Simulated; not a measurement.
The numbers below are computed, except where a source is named.
All-electron atom: Li+ in [He].

Code: a radial shooting solver on a logarithmic mesh with Libxc functionals. Model: non-relativistic Kohn-Sham, LB94 model potential, spin-unpolarised, spherical densities, point nucleus.

Energy parts (Ry):
part                 energy
kinetic            14.36917
electron-nucleus  -32.12492
Hartree             6.56710
(The LB94 potential has no energy functional, so no total or exchange-correlation energy is given.)

Orbitals (lengths in bohr, moments of r in powers of bohr; r(max) is where P^2 peaks):
orbital  occ.  eigenvalue (Ry)  r(max)     <r>
1s          2         -5.30666  0.3635  0.5764
2s          0         -0.99187   2.291   2.730
2p          0         -0.85891   2.014   2.574

The highest occupied level is 1s at -72.201 eV. The density falls to 0.001 e/bohr^3 at r = 1.84 bohr.

Time and hardware: the run behind this needed 0.35 s (wall time) on one thread (processor not recorded).
